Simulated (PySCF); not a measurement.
# Exercise with solution: dipole moment from atomic charges

In(H)(Cl)2(NH3) (Cl2H4InN), SMILES N.[Cl][InH][Cl] (of its parts, which are bonded in the computed structure), neutral, multiplicity 1. Atoms are numbered in the order given.

```xyz
8

In     0.5326    -0.0439     0.0000
H      2.2136    -0.3901     0.0000
Cl    -0.5993     0.6941     1.9776
Cl    -0.5993     0.6941    -1.9776
N     -0.7209    -2.0273     0.0000
H     -1.3185    -1.9657     0.8289
H     -0.2510    -2.9343     0.0000
H     -1.3185    -1.9657    -0.8289
```
Charge 0, spin multiplicity 1.

Coordinates come from a B3LYP-D3(BJ)/def2-SVP optimisation. The structure was generated by enumeration; whether it is a known compound was not checked. The def2 effective core potentials stand for the cores of In; spin–orbit coupling is left out.

Charges (e) from PBE0/def2-TZVP (PySCF):

| atom | Mulliken | ESP fit |
|---|---|---|
| In1 | 0.768 | 0.641 |
| H2 | -0.072 | -0.145 |
| Cl3 | -0.449 | -0.369 |
| Cl4 | -0.449 | -0.369 |
| N5 | -0.671 | -0.725 |
| H6 | 0.296 | 0.314 |
| H7 | 0.282 | 0.339 |
| H8 | 0.296 | 0.314 |

The dipole moment of the full density is 5.80 D.

Question: What dipole moment does each set of point charges give, and which comes closer to that of the density?

Answer: 
μ = Σ q r, and 1 e Å = 4.8032 D.
Mulliken: Σ q r = (0.420, -1.260, 0.000) e Å, |μ| = 6.38 D.
ESP fit: Σ q r = (0.072, -1.243, 0.000) e Å, |μ| = 5.98 D.
ESP fit comes closer in size. Point charges leave out the atoms' own dipoles (lone pairs, polarised bonds); fits to the potential absorb them, partitions of the density don't.
